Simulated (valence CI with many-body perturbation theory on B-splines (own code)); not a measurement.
## Mc65+: calculated level list

Calculated by configuration interaction combined with many-body perturbation theory (CI+MBPT): four valence electrons over a frozen Dirac-Fock core [Kr] 4d10, radial functions for each j: 8 s, 8 p, 9 d, 9 f, 6 g, 3 h, 2 i, with the one-electron correlation potential Σ1 (screened to all orders), the two-electron term Σ2, the three-electron term Σ3, Breit, model QED; selected single and double excitations, second order for the rest, scaled by the run's own slope (own B-spline code, finite nucleus).

The last digits are not significant, and no measured levels were compared; by estimate large intervals hold to a few tenths of a per cent, small ones and those within an open d or f shell to about a per cent. Only levels of the ground parity were solved; by the run's estimate the other parity begins above the list, which can be wrong where configurations are misplaced. The start configuration was taken from a lighter ion of the sequence.

Levels 46 to 62 of 62, with energies above the lowest level, (4f5/2^4) J=4. "Leading %" is the weight of the configuration and term that name the level; weights of strongly mixed levels are sums over their largest components and can fall short. In the jj column 3d3/2^4 stands for four electrons in 3d with j = 3/2. Lifetimes count E1, E2, E3, M1 and M2 decay at the calculated energies, and are blank where another channel may lead or the interval is too uncertain; long ones can be off by a factor of two.

| No. | Configuration | Term | J | E (cm⁻¹) | Leading % | Lifetime | Second component | Leading jj |
| --- | --- | --- | --- | --- | --- | --- | --- | --- |
| 46 | 4f⁴ | ⁵D | 2 | 950020 | 56 | 518 ns | 15 % 4f⁴ ¹D | 4f5/2^2 4f7/2^2 (98 %) |
| 47 | 4f⁴ | ³H | 5 | 956370 | 31 | 1.13 μs | 20 % 4f⁴ ³G | 4f5/2^2 4f7/2^2 (94 %) |
| 48 | 4f⁴ | ³F | 3 | 957420 | 46 | 907 ns | 24 % 4f⁴ ³G | 4f5/2^2 4f7/2^2 (97 %) |
| 49 | 4f⁴ | ³G | 4 | 957890 | 50 | 1.40 μs | 26 % 4f⁴ ³H | 4f5/2^2 4f7/2^2 (99 %) |
| 50 | 4f⁴ | ¹L | 8 | 963410 | 54 |  | 43 % 4f⁴ ³K | 4f5/2^2 4f7/2^2 (100 %) |
| 51 | 4f⁴ | ³G | 3 | 966340 | 34 |  | 20 % 4f⁴ ¹F | 4f5/2^2 4f7/2^2 (97 %) |
| 52 | 4f⁴ | ³K | 7 | 980560 | 52 | 1.56 μs | 44 % 4f⁴ ³I | 4f5/2^2 4f7/2^2 (100 %) |
| 53 | 4f⁴ | ⁵D | 0 | 980720 | 58 | 349 ns | 29 % 4f⁴ ¹S | 4f5/2^2 4f7/2^2 (98 %) |
| 54 | 4f⁴ | ³H | 5 | 1010500 | 40 | 1.24 μs | 27 % 4f⁴ ³I | 4f5/2^2 4f7/2^2 (96 %) |
| 55 | 4f⁴ | ¹I | 6 | 1016600 | 51 |  | 29 % 4f⁴ ³I | 4f5/2^2 4f7/2^2 (98 %) |
| 56 | 4f⁴ | ³G | 3 | 1019400 | 44 | 767 ns | 26 % 4f⁴ ³D | 4f5/2^2 4f7/2^2 (97 %) |
| 57 | 4f⁴ | ³G | 4 | 1028800 | 29 | 1.52 μs | 27 % 4f⁴ ³F | 4f5/2^2 4f7/2^2 (97 %) |
| 58 | 4f⁴ | ³P | 2 | 1030200 | 32 |  | 28 % 4f⁴ ³F | 4f5/2^2 4f7/2^2 (96 %) |
| 59 | 4f⁴ | ³P | 1 | 1051600 | 44 | 691 ns | 42 % 4f⁴ ³D | 4f5/2^2 4f7/2^2 (97 %) |
| 60 | 4f⁴ | ³H | 4 | 1093300 | 48 | 751 ns | 19 % 4f⁴ ¹G | 4f5/2^2 4f7/2^2 (94 %) |
| 61 | 4f⁴ | ³F | 2 | 1108500 | 55 | 556 ns | 31 % 4f⁴ ³P | 4f5/2^2 4f7/2^2 (95 %) |
| 62 | 4f⁴ | ³H | 6 | 1124200 | 68 | 1.48 μs | 19 % 4f⁴ ¹I | 4f5/2^2 4f7/2^2 (96 %) |

Where two levels of one J and parity lie close, their mixing, g and order are uncertain.

Cost: the calculation behind this took 3.5 min (wall time) on one thread of Intel Xeon at 2.3 GHz. The host was shared with other jobs, which can slow a run.
